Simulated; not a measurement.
H3AlCl3N, charge -1, doublet, at the geometry of the source list (a state made from the parent by changing its charge; the spin is typed, not shown lowest) (a gas-phase anion, which may not be bound at this level), with bond 2-1 at 1.5 times its length; HF/6-31G.

Here is a job for the program.
Input:
```yaml
crystal:
  periodic: [false, false, false]
  atoms:
    - {symbol: Al, position_ang: [-0.04960000, 0.74120000, 0.80280000]}
    - {symbol: Cl, position_ang: [2.94740000, 1.41875000, 1.00035000]}
    - {symbol: Cl, position_ang: [-0.86010000, -0.44240000, 2.27100000]}
    - {symbol: Cl, position_ang: [-1.27960000, 2.10790000, -0.10970000]}
    - {symbol: N, position_ang: [0.04790000, -0.71630000, -0.77580000]}
    - {symbol: H, position_ang: [-0.64000000, -0.51370000, -1.49750000]}
    - {symbol: H, position_ang: [-0.13590000, -1.65040000, -0.41690000]}
    - {symbol: H, position_ang: [0.96880000, -0.71920000, -1.20840000]}
basis:
  gaussian:
    orbitals: 6-31G
hamiltonian:
  xc: hf
total_charge: -1
magnetization: {spin_polarized: true, initial_magnetization: 1}
```

### Question
What does the program print? Leave out banner, timings and long lists.

### Answer

```
Functional definition: HF
788 factors; integrals over basis functions are off by at most 2.3e-4 eV
mean field evaluation 1: about -45622.3207 eV, gradient 1.4e1 eV
mean field evaluation 2: about -45622.3268 eV, gradient 1.4e1 eV
mean field evaluation 4: about -45624.1100 eV, gradient 1.5e0 eV
mean field evaluation 8: about -45624.1704 eV, gradient 3.0e-4 eV
mean field -45624.17081024 eV, -1676.6573521025 hartree, gradient 7.7e-5 eV, S^2 0.754560; 0 other end points of the search recorded, 0 dependent functions left out
reference -45624.17081024 eV, -1676.6573521025 hartree; 38, 37 occupied and 29, 30 virtual orbitals, 788 factors
Total energy: -45624.17081024 eV, -1676.6573521025 hartree
```
